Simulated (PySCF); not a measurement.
Al(H)2(Cl)(SH2) (AlClH₄S), SMILES S.[AlH2][Cl] (of its parts, which are bonded in the computed structure), neutral, multiplicity 1. Geometry: B3LYP-D3(BJ)/def2-TZVP.

All values below come from B3LYP-D3(BJ)/def2-TZVP (PySCF 2.14.0).

Harmonic wavenumbers (cm⁻¹): 110, 116, 220, 297, 433, 486, 518, 584, 668, 770, 1204, 1936, 1941, 2671, 2681. Rotational constants (GHz): 8.446, 2.242, 1.847; symmetry number 1.

### Question
Work out the zero-point energy and the ideal-gas rigid-rotor harmonic-oscillator thermochemistry at 298.15 K and 1 atm.

### Answer
ZPE = ½ Σ hcν = ½ × 14636 cm⁻¹ = 20.92 kcal/mol. H − E(el) = 25.49 kcal/mol. Entropy in cal/(mol K): translation 39.67, rotation 26.62, vibration 13.08, total 79.38. G − E(el) = 1.82 kcal/mol. Cp = 22.10 cal/(mol K). Modes under 150 cm⁻¹ make the vibrational entropy uncertain.
